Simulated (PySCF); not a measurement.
# Successive ionisation energies of uranium

Calculated with PySCF 2.14, two-component X2C-1e (Gaussian nucleus, no Breit or QED terms), each ion in its own even-tempered basis; GMP2 freezes the deep shells of the larger ions and drops the highest virtual spinors; eV.

```json
{"ion": "U⁵⁸⁺", "configuration": "[Ar] 3d10 4s2 4p4", "GHF (spin-free)": "3818.9", "GHF (screened spin-orbit)": "3746.5", "GMP2 (screened spin-orbit)": "3747.5", "NIST": "3753 ± 6", "kind": "theoretical"}
{"ion": "U⁵⁹⁺", "configuration": "[Ar] 3d10 4s2 4p3", "GHF (spin-free)": "3912.6", "GHF (screened spin-orbit)": "3818.2", "GMP2 (screened spin-orbit)": "3819.1", "NIST": "3827 ± 7", "kind": "theoretical"}
{"ion": "U⁶⁰⁺", "configuration": "[Ar] 3d10 4s2 4p2", "GHF (spin-free)": "3987.8", "GHF (screened spin-orbit)": "4203.8", "GMP2 (screened spin-orbit)": "4205.4", "NIST": "4214 ± 10", "kind": "theoretical"}
{"ion": "U⁶¹⁺", "configuration": "[Ar] 3d10 4s2 4p1", "GHF (spin-free)": "4059.1", "GHF (screened spin-orbit)": "4287.2", "GMP2 (screened spin-orbit)": "4287.8", "NIST": "4299 ± 12", "kind": "theoretical"}
{"ion": "U⁶²⁺", "configuration": "[Ar] 3d10 4s2", "GHF (spin-free)": "4484.0", "GHF (screened spin-orbit)": "4482.7", "GMP2 (screened spin-orbit)": "4485.7", "NIST": "4513 ± 15", "kind": "theoretical"}
{"ion": "U⁶³⁺", "configuration": "[Ar] 3d10 4s1", "GHF (spin-free)": "4577.1", "GHF (screened spin-orbit)": "4575.8", "GMP2 (screened spin-orbit)": "4577.2", "NIST": "4598 ± 5", "kind": "semi-empirical"}
{"ion": "U⁶⁴⁺", "configuration": "[Ar] 3d10", "GHF (spin-free)": "7473.9", "GHF (screened spin-orbit)": "7396.0", "GMP2 (screened spin-orbit)": "7397.4", "NIST": "7393 ± 24", "kind": "theoretical"}
{"ion": "U⁶⁵⁺", "configuration": "[Ar] 3d9", "GHF (spin-free)": "7634.5", "GHF (screened spin-orbit)": "7559.2", "GMP2 (screened spin-orbit)": "7560.6", "NIST": "7550 ± 30", "kind": "theoretical"}
{"ion": "U⁶⁶⁺", "configuration": "[Ar] 3d8", "GHF (spin-free)": "7807.5", "GHF (screened spin-orbit)": "7731.6", "GMP2 (screened spin-orbit)": "7732.7", "NIST": "7730 ± 40", "kind": "theoretical"}
{"ion": "U⁶⁷⁺", "configuration": "[Ar] 3d7", "GHF (spin-free)": "7982.4", "GHF (screened spin-orbit)": "7915.7", "GMP2 (screened spin-orbit)": "7915.9", "NIST": "7910 ± 40", "kind": "theoretical"}
{"ion": "U⁶⁸⁺", "configuration": "[Ar] 3d6", "GHF (spin-free)": "8147.5", "GHF (screened spin-orbit)": "8091.3", "GMP2 (screened spin-orbit)": "8091.0", "NIST": "8090 ± 50", "kind": "theoretical"}
{"ion": "U⁶⁹⁺", "configuration": "[Ar] 3d5", "GHF (spin-free)": "8377.8", "GHF (screened spin-orbit)": "8262.2", "GMP2 (screened spin-orbit)": "8262.0", "NIST": "8260 ± 50", "kind": "theoretical"}
```

Task: Where is the largest relative jump?

Result: From U⁶³⁺ to U⁶⁴⁺: 4577.2 to 7397.4 eV, where the electron removed from [Ar] 3d10 comes from a deeper shell or subshell.
